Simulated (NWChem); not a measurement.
System: AlH3OCl2; SMILES of its parts O.[Cl][AlH][Cl]

Here is an NWChem input.

```
start job
memory heap 200 mb stack 900 mb global 1100 mb
geometry units angstroms noautosym nocenter noautoz
  Al    -0.172078    -0.686330     0.000000
  H     -0.265596    -2.253864     0.000000
  Cl     0.391612     0.309966     1.807381
  Cl     0.391612     0.309966    -1.807381
  O     -2.017604     0.044509     0.000000
  H     -2.116550     0.612849     0.781687
  H     -2.116550     0.612849    -0.781687
end
basis spherical
  Al library pcsseg-1
  H library pcsseg-1
  Cl library pcsseg-1
  O library pcsseg-1
end
dft
  xc bhlyp
  iterations 150
end
property
  shielding 5 1 2 3 5 6
  efieldgrad
end
task dft property
```

Geometry: optimised at PBE0/def2-SVP.

GIAO values for the isolated, static molecule; σ is the absolute isotropic shielding, δ = σ(reference) − σ with the isolated reference molecule computed at the same levels (1H: tetramethylsilane, 17O: water).

Atoms are numbered as in the input.

Q: Predict the main results of this run. (BHandHLYP/pcSseg-1, GIAO.) Quantities: σ Al1 (ppm); δ H2 (ppm); σ Cl3 (ppm); δ O5 (ppm); δ H6 (ppm).

A: 
```yaml
"σ Al1 (ppm)": 448.0
"δ H2 (ppm)": 4.04
"σ Cl3 (ppm)": 955.6
"δ O5 (ppm)": 65.1
"δ H6 (ppm)": 3.80
```
